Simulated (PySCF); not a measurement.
## Static response to an electric field

Species: C₅H₃F₃N₂O.
Cartesian coordinates in Å at the PBE0-D3(BJ)/def2-SVP level; atoms count from 1:
```
atom  x, y, z in Å
N1     1.6107   -1.4786    0.3436
C2     1.6594   -0.2381    0.0808
C3     0.4463    0.5563   -0.1001
C4     0.3539    1.9548   -0.3602
N5    -0.8845    2.3542   -0.4594
O6    -1.6479    1.2451   -0.2718
C7    -0.8745    0.1862   -0.0622
C8    -1.5758   -1.1300    0.1660
F9    -1.1905   -2.0334   -0.7246
F10   -1.3203   -1.5987    1.3815
F11   -2.8911   -0.9704    0.0509
H12    2.5520   -1.8670    0.4365
H13    2.5990    0.3350   -0.0287
H14    1.1621    2.6776   -0.4756
```

Level: PBE0/def2-SVPD (PySCF), static field, nuclei fixed, core orbitals frozen in the response. The polarisability tensor in these axes (au):

```
x   87.12 -4.34  1.75
y   -4.34 91.20 -8.12
z    1.75 -8.12 51.30
```

What are the eigenvalues, a third of the trace, and Δα (Δα² = ½Σ(αi − αj)² over the three pairs)?

Principal values 49.69, 84.57 and 95.37 au; mean 76.54 au = 11.34 Å³ = 12.62 × 10⁻⁴⁰ C²·m²/J; Δα = 41.35 au (54 % of the mean).

What is the dipole moment, and where does it point?

(4.11, 0.96, -0.14) D, 4.22 D in size, pointing from the negative to the positive side. Measured along this direction, the outermost atoms are F11 at the negative end and H13 at the positive end.

Sum over states: ᾱ = Σ f/ω², ω in Eh. What share falls to these 6 lowest TDDFT singlets (eV, f)? 4.55, 0.0009; 5.54, 0.1508; 5.96, 0.0012; 6.10, 0.0074; 6.40, 0.0001; 6.89, 0.3873.

They add up to 9.88 au, 12.9 % of the 76.54 au; the largest single term is 6.04 au, from the state at 6.89 eV. Terms in order: 0.03, 3.64, 0.03, 0.15, 0.00, 6.04 au. Higher excitations give the rest. The strengths listed sum to 0.548.

What would n − 1 = 2πNα be for an ideal gas of these molecules at 350 K and 1 atm, electronic part alone?

N = p/kT = 2.0968 × 10¹⁹ cm⁻³, so n − 1 = 2π × N × 11.34 × 10⁻²⁴ cm³ = 1494 × 10⁻⁶ at long wavelengths.

Along which axes do the principal values lie, and how far do the nuclei extend along each?

Largest value along (-0.49, 0.85, -0.18), where the nuclei span 5.44 Å; middle along (0.87, 0.48, -0.07), 5.43 Å; least along (-0.02, 0.19, 0.98), 2.15 Å. 

How large is μ²/3kT at 500 K beside α?

In Gaussian units μ²/3kT = 86.09 Å³ against 11.34 Å³, a ratio of 7.59; the Debye molar polarisation (4π/3)N_A(α + μ²/3kT) is 245.8 cm³/mol, leaving out the vibrational part.

Geometry: PBE0-D3(BJ)/def2-SVP, one conformer, isolated molecule.

Cost: the TDDFT PBE0/def2-SVPD run behind this (14 atoms in its input) needed 80 s on one thread (processor not recorded).
